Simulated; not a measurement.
Results of a calculation; reference values are marked as such.
Species: neutral lead. Configuration: [Hg] 6p2.

Level of theory: Dirac Kohn-Sham, LDA (Slater exchange, Perdew-Wang correlation), spin-unpolarised, spherical densities, finite nucleus; open shells fill j = l - 1/2 first; Fermi nuclear charge, rms radius 5.5012 fm (a radial shooting solver on a logarithmic mesh with Libxc functionals).

Energy parts (Ry):
total: -41822.9064
kinetic: 48617.4738
electron-nucleus: -105833.5934
Hartree: 16150.8640
exchange-correlation: -757.6508

Orbitals (lengths in bohr, moments of r in powers of bohr):
orbital  occ.  eigenvalue (Ry)       <r^4>
1s1/2       2        -6456.667   3.548e-07
2s1/2       2        -1153.994  0.00005083
2p1/2       2        -1109.083  0.00002991
2p3/2       4        -948.3457  0.00004824
3s1/2       2        -276.8996    0.001836
3p1/2       2        -256.4557    0.001588
3p3/2       4        -220.6013    0.002257
3d3/2       4        -186.6616    0.001478
3d5/2       6        -179.0240    0.001641
4s1/2       2        -62.56102     0.04027
4p1/2       2        -53.69175     0.04240
4p3/2       4        -44.89632     0.05945
4d3/2       4        -30.36458     0.06855
4d5/2       6        -28.72251     0.07579
5s1/2       2        -10.49383      0.9617
4f5/2       6         -9.88802      0.1160
4f7/2       8         -9.51790      0.1227
5p1/2       2         -7.45104       1.306
5p3/2       4         -5.79149       1.945
5d3/2       4         -1.59949       6.444
5d5/2       6         -1.40884       7.677
6s1/2       2         -0.84453       61.00
6p1/2       2         -0.31048       214.3
6p3/2       0         -0.20651       417.3

The highest occupied level is 6p1/2 at -4.224 eV. The electron density at the nucleus is 2.725e+06 e/bohr^3.

The calculation behind this took 0.17 s (wall time) on one thread of Arm Neoverse V2. The host was shared, so the time is rough.
